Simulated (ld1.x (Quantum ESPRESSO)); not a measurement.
# Pseudopotential generation for americium (Am): RRKJ, PBE, fully relativistic.

- Element: Am (Z = 95)
- Generator: ld1.x (Quantum ESPRESSO) 7.5
- Type: norm-conserving RRKJ (Kleinman–Bylander form)
- Functional: PBE
- Relativity: fully relativistic
- Frozen core: [Xe] 4f14 5d10
- Valence charge: 17
- Reference configuration: 5f6 6s2 6p6 6d1 7s2 7p0
- Partial waves: 6p (bound): rc 2.05 bohr; 6d (bound): rc 2.50 bohr; 5f (bound): rc 1.65 bohr; 6s (bound): rc 1.65 bohr
- Local potential: the s channel
- Core correction: a·sin(br)/r model core inside 1.70 bohr

Open shells are filled in proportion to 2j + 1 (rel_dist='average').

Occupied shells without a wave of their own: 7s. They enter only through the test configuration that unscreens the potential, and ld1.x also counts them in the model core charge.

All-electron outer shells of the reference configuration (PBE, scalar-relativistic, ld1.x):

```tsv
shell	level (eV)	outermost node (bohr)	outermost maximum (bohr)
5p	-237.46	0.39	0.67
5d	-115.66	0.41	0.75
6s	-54.03	0.73	1.26
6p	-25.33	0.83	1.50
5f	-5.99	0.41	0.95
7s	-4.45	1.64	3.31
6d	-2.10	1.00	2.27
7p	-1.12	2.09	4.81
```

Calculated quality:

```json
{
 "Largest excitation error": "-970 meV (all-electron minus pseudo) for 5f7 6s2 6p6 6d0 7s0 7p0, out of 7 test configurations"
}
```

An occupied level of the Bessel-basis test differs from the generator's by 0.78 Ry, so cutoffs and ghosts were not judged. ld1.x takes every shell without a wave as core, so the model core holds the 7s electrons as well and exchange and correlation see them twice. This cancels in the reference configuration, but the file is broken for other ones, and its errors say nothing about a proper core correction.

Generation and tests took about 5.9 s on one core of a shared server CPU.
